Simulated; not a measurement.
Reactions of `CCC1=C[SiH2]1`.

Computed with an electronic-structure code on PBE0-D4/def2-TZVP structures; ΔE is electronic, products minus reactants. CBS: MP2 limit from def2 TZ/QZ plus the TZ coupled-cluster correction, frozen cores. This one scheme is used for every species. Functionals use def2-TZVPP. B3LYP here is the variant with VWN-RPA as its local correlation; programs differ in this. def2 core potentials past Kr. For Br, Ge, I outer-core shells are correlated without core-valence functions, which leaves a few kJ/mol of doubt a bond. Scalar relativity is left out up to krypton. Each species was taken in one conformer, which may not be the lowest.

```tsv
reaction	CCSD(T)/CBS(def2) (kcal/mol)
`CCC1=C[SiH2]1` + `[CH3][GeH]([CH3])[Br]` → `[CH3][Ge]([CH3])([CH3])[Br]` + `CC1=C[SiH2]1`	-9.4
`CCC1=C[SiH2]1` + `[OH][AlH][I]` → `CC[O][AlH][I]` + `C1=C[SiH2]1`	?
`CCC1=C[SiH2]1` + NH₃ → `CCN` + `C1=C[SiH2]1`	13.7
`CCC1=C[SiH2]1` + `CC(=N)BO` → `C/N=C(\C)BO` + `CC1=C[SiH2]1`	6.1
```

(1) Fill in the missing values. (An estimate is asked.)

Largest T1 diagnostic: 0.013, for `CC(=N)BO`.

Results:

(1) The program gave: `CCC1=C[SiH2]1` + `[OH][AlH][I]` → `CC[O][AlH][I]` + `C1=C[SiH2]1`: +15.6 kcal/mol.

Wall times of runs on species here: PBE0-D4/def2-TZVP vibrational analysis (7 runs), 7.5 s to 4 min each. They ran on 2 to 4 threads of various AMD EPYC, Arm Neoverse and Intel Xeon processors (where recorded), plus one NVIDIA H100 GPU for one of the runs. Some shared hosts and GPUs; development build.
